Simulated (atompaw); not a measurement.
## Sb: PAW (atompaw) pseudisation with PBE, scalar-relativistic reference atom.

* Element: Sb
* Generator: atompaw 4.2.0.5
* Type: PAW
* Functional: PBE
* Relativity: scalar-relativistic
* Frozen core: [Kr] 4d10
* Valence charge: 5
* Reference configuration: 5s2 5p2.5 (charge +0.5)
* Partial waves: 5s (bound): rc 2.30 bohr; 5s channel at 0.55 Ry: rc 1.50 bohr; 5p (bound): rc 2.30 bohr; 5p channel at 3 Ry: rc 2.30 bohr
* Local potential: troulliermartins scheme with l = 2 at 0 Ry, radius 2.10 bohr
* Core correction: smooth core density matched at 2.00 bohr
* Augmentation charge: sinc compensation charge, radius 2.00 bohr; PAW radius 2.30 bohr; waves and projectors: custom rrkj gramschmidtortho

Q: Does this generation succeed?

A: No. atompaw 4.2.0.5 stopped with "atompaw: The overlap operator has at least one negative eigenvalue!": the overlap operator built from these waves and projectors is not positive definite.

The atompaw run behind this lasted 1.2 s of wall time on one thread (processor not recorded).
